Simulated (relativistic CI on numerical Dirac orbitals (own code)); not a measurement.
## What each ingredient does to the levels of Hs⁶²⁺

Base calculation: Dirac-Coulomb-Breit CI, separate exchange-only KLI orbitals for each configuration, model QED (radiative potential, 1s self-energy scaled to tabulated hydrogen-like ionisation energies), unscaled Slater integrals.

CI space (outside the closed core [Ar] 3d10): 4s2 4p6 4d10, 4s2 4p6 4d9 4f, 4s2 4p5 4d10 4f, 4s 4p6 4d10 4f, 4s2 4p6 4d9 5s, 4s2 4p6 4d9 5p, 4s2 4p6 4d9 5d, 4s2 4p5 4d10 5s, 4s2 4p6 4d9 5f, 4s2 4p5 4d10 5p, 4s2 4p6 4d9 5g, 4s2 4p6 4d9 6s, 4s2 4p5 4d10 5d, 4s 4p6 4d10 5s, 4s2 4p6 4d9 6p, 4s2 4p5 4d10 5f, 4s2 4p6 4d9 6d, 4p6 4d10 4f2, 4p6 4d9 4f3, 4p5 4d10 4f3, 4p6 4d9 4f2 5s, 4p6 4d9 4f2 5p, 4p6 4d9 4f2 5d. Double excitations out of closed p, d and f shells are left out; levels of such configurations are missing from the list, as are those of other unlisted configurations, and high levels can miss mixing partners. These lack a partner that the ground configuration has and come out too high: 4s2 4p5 4d10 5s, 4s2 4p6 4d9 5f, 4s2 4p5 4d10 5p, 4s2 4p6 4d9 5g, 4s2 4p6 4d9 6s.

The lowest level and the first level of each name with at least 55 % of one term (blank where a level has no safe partner in the second run):

```csv
Level,Base (eV),Shift (eV)
4s2 4p6 4d10 1S_0,0.00,0.00
4s2 4p6 4d9 4f 3P°_0,356.96,+2.56
4s2 4p6 4d9 4f 3P°_1,363.52,+2.56
4s2 4p6 4d9 4f 3H°_6,404.17,+2.56
4s2 4p6 4d9 4f 3F°_4,413.18,+2.56
4s2 4p6 4d9 4f 3G°_5,416.15,+2.56
4s2 4p6 4d9 4f 3H°_4,491.33,+2.56
4s2 4p6 4d9 4f 3G°_3,504.23,+2.56
4s2 4p6 4d9 4f 1P°_1,545.16,+2.56
4s2 4p5 4d10 4f 3D_1,829.51,+2.78
4s2 4p5 4d10 4f 3G_5,872.60,+2.78
4s2 4p5 4d10 4f 3F_4,883.99,+2.78
4s2 4p5 4d10 4f 1D_2,885.44,+2.78
4s2 4p6 4d9 5s 3D_3,1145.99,+1.82
```

At this charge energies of transitions that change n are usually good to better than 1 %, and those within a shell (Δn = 0) to a few per cent.

Question: One thing was changed in a second run, which moved the levels as shown. Which?
A. QED terms removed
B. P86 correlation estimate
C. one mean potential for all configurations
D. configuration mixing switched off
E. Breit term removed

Answer: B. P86 correlation estimate. A correlation estimate moves all levels of a configuration together before mixing; mixed levels move by a weighted share.

LS names give the leading component of a level, which can be under half, so a name can repeat, a term be missing and a line seem to break the LS rules.

Two timed runs behind this needed 3.7 s of wall time each, on one thread of Arm Neoverse V2. The hosts were shared, so the times are rough.
